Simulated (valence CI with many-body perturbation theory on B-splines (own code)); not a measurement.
Forbidden lines of Hs CIV

Method: configuration interaction combined with many-body perturbation theory (CI+MBPT): three valence electrons over a frozen Dirac-Fock core [He], a basis of 11 s, 11 p, 10 d, 8 f, 5 g, 2 h functions for each j, with the one-electron correlation potential Σ1, the two-electron term Σ2, the three-electron term Σ3, Breit, model QED; selected CI, second order for the rest, scaled by the run's own slope (own B-spline code, finite nucleus).

The last digits are not significant, and no measured levels were compared; by estimate large intervals hold to a few tenths of a per cent, small ones and those within an open d or f shell to about a per cent.

Lines 1 to 50 of 120 in falling wavelength, among levels below 349850 × 10³ cm⁻¹, chosen from the decays that carry over 1 % of a level's rate. Wavelengths and rates use the calculated energies. Electric multipoles are in the length gauge with retardation, E1 and E2 with the static RPA response of the core. M1 uses the relativistic operator with retardation. S is in atomic units (e²a₀⁴ for E2 and M2, e²a₀⁶ for E3), for M1 in squared Bohr magnetons. Weak lines are less certain than strong ones. Lines between different terms over intervals too small for the method are left out, as are lines whose strength nearly cancels. The highest levels of a list are the least certain.

Levels are named by their leading jj configuration (3d3/2^4 stands for four electrons in 3d with j = 3/2), which in mixed levels can hold well under half, so a name can repeat and another be missing. Letters in brackets count levels of one name in rising energy.

```
λ vac (Å)                          Upper                       Lower  Type   A (s⁻¹)  S (a.u.)
    1.352     (2s 2p1/2 2p3/2) J=3/2 [a]          (2s 2p1/2^2) J=1/2    M1  3.62e+12  1.32e+00
    1.346         (2s 2p1/2 2p3/2) J=5/2          (2s 2p1/2^2) J=1/2    E2  1.24e+11  2.94e-06
    1.329         (2s 2p3/2 3p3/2) J=7/2      (2s 2p1/2 3p3/2) J=5/2    M1  3.22e+12  2.24e+00
    1.328             (2s 2p3/2^2) J=5/2      (2s 2p1/2 2p3/2) J=5/2    M1  2.99e+12  1.56e+00
    1.328         (2s 2p3/2 3d5/2) J=9/2      (2s 2p1/2 3d5/2) J=7/2    M1  3.22e+12  2.79e+00
    1.327             (2s^2 2p3/2) J=3/2          (2s^2 2p1/2) J=1/2    M1  3.13e+12  1.09e+00
    1.327             (2s^2 2p3/2) J=3/2          (2s^2 2p1/2) J=1/2    E2  1.61e+11  2.37e-06
    1.323         (2s 2p3/2 3d5/2) J=9/2  (2s 2p1/2 3d5/2) J=5/2 [a]    E2  8.78e+10  3.17e-06
    1.323             (2s 2p3/2^2) J=5/2  (2s 2p1/2 2p3/2) J=3/2 [a]    M1  2.30e+12  1.18e+00
    1.275         (2s 2p1/2 2p3/2) J=5/2          (2s^2 2p1/2) J=1/2    M2  3.03e+10  5.47e-07
    1.158         (2s 2p1/2 5g9/2) J=7/2      (2s 2p1/2 3d5/2) J=3/2    E2  1.14e+13  1.69e-04
    1.157          (2p1/2^2 5g9/2) J=9/2       (2p1/2^2 3d5/2) J=5/2    E2  1.38e+13  2.56e-04
    1.157     (2s 2p1/2 5g9/2) J=9/2 [b]  (2s 2p1/2 3d5/2) J=5/2 [b]    E2  1.13e+13  2.09e-04
    1.156     (2s 2p1/2 5g9/2) J=9/2 [a]  (2s 2p1/2 3d5/2) J=5/2 [a]    E2  1.30e+13  2.38e-04
    1.155             (2s^2 5g9/2) J=9/2          (2s^2 3d5/2) J=5/2    E2  1.38e+13  2.54e-04
    1.155        (2s 2p1/2 5g9/2) J=11/2      (2s 2p1/2 3d5/2) J=7/2    E2  1.38e+13  3.05e-04
    1.100         (2s 2p1/2 5g7/2) J=5/2      (2s 2p1/2 3d3/2) J=1/2    E2  8.70e+12  7.51e-05
    1.099     (2s 2p1/2 5g7/2) J=7/2 [b]  (2s 2p1/2 3d3/2) J=3/2 [b]    E2  9.22e+12  1.06e-04
    1.099          (2p1/2^2 5g7/2) J=7/2       (2p1/2^2 3d3/2) J=3/2    E2  1.31e+13  1.50e-04
    1.098     (2s 2p1/2 5g7/2) J=7/2 [a]  (2s 2p1/2 3d3/2) J=3/2 [a]    E2  1.21e+13  1.38e-04
    1.098             (2s^2 5g7/2) J=7/2          (2s^2 3d3/2) J=3/2    E2  1.30e+13  1.48e-04
    1.097         (2s 2p1/2 5g7/2) J=9/2      (2s 2p1/2 3d3/2) J=5/2    E2  1.30e+13  1.85e-04
   0.6665     (2s 2p1/2 3p1/2) J=1/2 [a]  (2s 2p1/2 2p3/2) J=3/2 [a]    E2  1.95e+13  4.58e-06
   0.6647             (2s^2 3p1/2) J=1/2          (2s^2 2p3/2) J=3/2    E2  2.51e+13  5.81e-06
   0.6647             (2s^2 3p1/2) J=1/2          (2s^2 2p3/2) J=3/2    M1  3.62e+12  7.89e-02
   0.5835         (2s 2p1/2 3p3/2) J=5/2  (2s 2p1/2 2p3/2) J=3/2 [b]    E2  3.96e+12  1.43e-06
   0.5830          (2p1/2^2 3p3/2) J=3/2       (2p1/2^2 2p3/2) J=3/2    E2  1.48e+13  3.56e-06
   0.5797         (2s 2p3/2 3p3/2) J=7/2          (2s 2p3/2^2) J=5/2    E2  1.10e+13  5.17e-06
   0.5796         (2s 2p1/2 3p3/2) J=5/2      (2s 2p1/2 2p3/2) J=5/2    E2  8.59e+12  3.01e-06
   0.5795     (2s 2p1/2 3p3/2) J=3/2 [a]  (2s 2p1/2 2p3/2) J=3/2 [a]    E2  1.12e+13  2.61e-06
   0.5794  (2p1/2 2p3/2 3p3/2) J=1/2 [b]       (2p1/2 2p3/2^2) J=5/2    E2  1.94e+13  2.26e-06
   0.5792     (2s 2p3/2 3p3/2) J=1/2 [b]          (2s 2p3/2^2) J=3/2    E2  1.94e+13  2.26e-06
   0.5789             (2s^2 3p3/2) J=3/2          (2s^2 2p3/2) J=3/2    E2  1.55e+13  3.59e-06
   0.5786         (2s 2p1/2 3p3/2) J=5/2  (2s 2p1/2 2p3/2) J=3/2 [a]    E2  1.67e+12  5.80e-07
   0.5619         (2s 2p3/2 3d5/2) J=9/2          (2s 2p3/2^2) J=5/2    M2  1.91e+12  9.55e-07
   0.5619         (2s 2p3/2 3d5/2) J=9/2          (2s 2p3/2^2) J=5/2    E3  1.26e+11  7.11e-08
   0.4272         (2s 2p1/2 4p3/2) J=5/2      (2s 2p1/2 2p3/2) J=5/2    E2  3.45e+12  2.63e-07
   0.4268             (2s^2 4p3/2) J=3/2          (2s^2 2p3/2) J=3/2    E2  6.19e+12  3.13e-07
   0.4239     (2s 2p1/2 4f7/2) J=7/2 [a]  (2s 2p1/2 2p3/2) J=3/2 [b]    E2  1.75e+13  1.71e-06
   0.4233         (2s 2p1/2 4f7/2) J=5/2      (2s 2p1/2 2p3/2) J=1/2    E2  4.49e+13  3.27e-06
   0.4233          (2p1/2^2 4f7/2) J=7/2       (2p1/2^2 2p3/2) J=3/2    E2  6.82e+13  6.62e-06
   0.4233     (2s 2p1/2 4f7/2) J=7/2 [b]  (2s 2p1/2 2p3/2) J=3/2 [b]    E2  3.84e+13  3.72e-06
   0.4213     (2s 2p1/2 4f7/2) J=7/2 [a]  (2s 2p1/2 2p3/2) J=3/2 [a]    E2  5.16e+13  4.89e-06
   0.4212         (2s 2p1/2 4f7/2) J=9/2      (2s 2p1/2 2p3/2) J=5/2    E2  6.98e+13  8.27e-06
   0.4207             (2s^2 4f7/2) J=7/2          (2s^2 2p3/2) J=3/2    E2  6.95e+13  6.55e-06
   0.4056     (2s 2p1/2 3p3/2) J=3/2 [a]          (2s 2p1/2^2) J=1/2    E2  7.21e+12  2.83e-07
   0.4052         (2s 2p1/2 3p3/2) J=5/2          (2s 2p1/2^2) J=1/2    E2  1.51e+13  8.83e-07
   0.4036         (2s 2p3/2 3p3/2) J=7/2      (2s 2p1/2 2p3/2) J=5/2    E2  7.21e+12  5.51e-07
   0.4036         (2s 2p3/2 3p3/2) J=7/2      (2s 2p1/2 2p3/2) J=5/2    M1  2.42e+12  4.72e-02
   0.4033     (2s 2p3/2 3p3/2) J=3/2 [a]      (2s 2p1/2 2p3/2) J=5/2    E2  1.46e+13  5.55e-07
```

Run time: the calculation behind this took 88 s (wall time) on one thread of Arm Neoverse V1. The host was shared with other jobs, which can slow a run.
